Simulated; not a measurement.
One geometry of cis-Fe(H2O)2(hfac)2 (C10H6F12FeO6), several levels of theory.

```yaml
crystal:
  periodic: [false, false, false]
  atoms:
    - {symbol: Fe, position_ang: [0.655612, -0.055371, 0.735005]}
    - {symbol: O, position_ang: [0.548143, -0.223696, 2.766004]}
    - {symbol: H, position_ang: [1.468697, -0.210736, 3.099161]}
    - {symbol: H, position_ang: [0.286011, -1.169657, 2.830854]}
    - {symbol: O, position_ang: [2.697139, 0.013602, 0.908194]}
    - {symbol: H, position_ang: [2.782331, 0.981290, 0.740066]}
    - {symbol: H, position_ang: [3.125963, -0.414494, 0.140661]}
    - {symbol: O, position_ang: [-1.207101, -0.076759, 0.645127]}
    - {symbol: C, position_ang: [-1.893562, 1.002637, 0.581016]}
    - {symbol: C, position_ang: [-3.395571, 0.735951, 0.416343]}
    - {symbol: F, position_ang: [-3.849463, -0.040209, 1.422946]}
    - {symbol: F, position_ang: [-3.633593, 0.089560, -0.744413]}
    - {symbol: F, position_ang: [-4.119369, 1.877441, 0.412802]}
    - {symbol: C, position_ang: [-1.426460, 2.328441, 0.644922]}
    - {symbol: C, position_ang: [-0.067149, 2.643457, 0.791791]}
    - {symbol: C, position_ang: [0.378538, 4.103170, 0.902168]}
    - {symbol: F, position_ang: [1.278613, 4.397628, -0.061673]}
    - {symbol: F, position_ang: [0.977227, 4.321543, 2.096955]}
    - {symbol: F, position_ang: [-0.651878, 4.966189, 0.789874]}
    - {symbol: O, position_ang: [0.905153, 1.808882, 0.858647]}
    - {symbol: H, position_ang: [-2.153927, 3.144828, 0.586139]}
    - {symbol: O, position_ang: [0.596975, -1.937491, 0.817546]}
    - {symbol: C, position_ang: [0.477982, -2.677245, -0.224140]}
    - {symbol: C, position_ang: [0.376454, -4.169747, 0.098684]}
    - {symbol: F, position_ang: [1.505962, -4.591568, 0.718518]}
    - {symbol: F, position_ang: [0.205220, -4.924356, -1.007183]}
    - {symbol: F, position_ang: [-0.657301, -4.407212, 0.933290]}
    - {symbol: C, position_ang: [0.461723, -2.240827, -1.560044]}
    - {symbol: C, position_ang: [0.618459, -0.888331, -1.910793]}
    - {symbol: C, position_ang: [0.638001, -0.482973, -3.388882]}
    - {symbol: F, position_ang: [1.811210, 0.120731, -3.691486]}
    - {symbol: F, position_ang: [-0.354565, 0.388789, -3.655965]}
    - {symbol: F, position_ang: [0.495757, -1.544731, -4.212416]}
    - {symbol: O, position_ang: [0.778688, 0.112874, -1.122095]}
    - {symbol: H, position_ang: [0.340080, -2.981599, -2.357620]}
basis:
  gaussian: {orbitals: def2-TZVP, fitting: {mean_field: def2-universal-jkfit}, initial_orbitals: start.molden}
hamiltonian: {xc: pbe, dispersion: d4}
scf: {omitted_lower_state_checks: [starts]}
output: {orbitals: {seedname: orbitals}}
```

The file start.molden holds the orbitals of an earlier run on this structure, at another level or in another basis.

```sh
$ dft run in.yaml --threads 2 --pin off --events-out ev --progress --plain --max-ram 22528MiB --backend cuda --devices 0, --max-vram 18GiB
```

Output, abridged:

```
Functional definition: PBE
2508 factors; integrals over basis functions are off by at most 1.6e0 eV
mean field evaluation 1: about -89704.9976 eV, gradient 2.7e1 eV
mean field evaluation 2: about -89706.1700 eV, gradient 1.5e0 eV
mean field evaluation 4: about -89706.2075 eV, gradient 2.9e-1 eV
mean field evaluation 8: about -89706.2076 eV, gradient 1.1e-5 eV
mean field -89706.20764645 eV, -3296.6423259555 hartree, gradient 1.1e-5 eV, S^2 0.000000; 0 other end points of the search recorded, 0 dependent functions left out
reference -89706.20770504 eV, -3296.6423281087 hartree; 124, 124 occupied and 825, 825 virtual orbitals, 2508 factors
Total energy: -89707.55537537 eV, -3296.6918540797 hartree
Checks for a lower state left out: starts
```

It took 8.5 s on 2 threads of AMD EPYC 7R13 on a shared host and a share (18 GiB) of an NVIDIA H100 80GB HBM3.

The first input with `gaussian: {orbitals: def2-SVP, initial_orbitals: start.molden}`, `hamiltonian: {xc: pbe}`, `correlation: {method: rpa}` and without the key `output` (abridged; 11 s):

```
Functional definition: PBE
mean field -89636.25978324 eV, -3294.0717893951 hartree, gradient 2.1e-6 eV, S^2 0.000000
33 core orbitals not correlated: weight in the atoms' cores, before any rotation towards them, 1.000 or more for the frozen orbitals, at most 0.000 for the correlated occupied ones
Total energy: -89588.33143231 eV, -3292.3104549853 hartree
Checks for a lower state left out: starts
```

The first input with `gaussian: {orbitals: 6-31G}`, `hamiltonian: {xc: hf}` (abridged; 5.5 s):

```
Functional definition: HF
mean field evaluation 16: about -89422.6016 eV, gradient 3.9e-5 eV
mean field -89422.60163240 eV, -3286.2199971745 hartree, gradient 3.9e-5 eV, S^2 0.000000
Total energy: -89422.60163240 eV, -3286.2199971745 hartree
Checks for a lower state left out: starts
```

The first input with `hamiltonian: {xc: {name: BHLYP}, dispersion: d4}` (abridged; 8.5 s):

```
Functional definition: BHLYP
mean field -89740.45892243 eV, -3297.9010371317 hartree, gradient 2.5e-5 eV, S^2 0.000000
Total energy: -89742.02976676 eV, -3297.9587645959 hartree
Checks for a lower state left out: starts
```

As the first input, with `hamiltonian: {xc: r2scan, dispersion: d4}` (abridged; 11 s):

```
Functional definition: r2SCAN
mean field -89743.14222467 eV, -3297.9996466698 hartree, gradient 9.8e-6 eV, S^2 0.000000
Total energy: -89743.55830910 eV, -3298.0149374906 hartree
Checks for a lower state left out: starts
```

Geometry: PBE-D4/def2-SVP.

The 6-31G sets use Cartesian d functions. Correlated methods freeze 33 core orbitals; core or outer-core shells of Fe are correlated, in sets that lack core-valence functions. Single mean-field runs in def2-TZVP are fitted with def2-universal-jkfit. The restricted singlet is unstable towards broken spin symmetry in Hartree–Fock (as tested in another run); at PBE-D4/def2-TZVP, RPA@PBE/def2-SVP, HF/6-31G, BHLYP-D4/def2-TZVP and others this wasn't settled. The name describes the quintet; other states may take another shape. At PBE0-D4/def2-TZVP a quintet of charge 0 lies 1.13 eV below the restricted singlet, each at its own geometry.
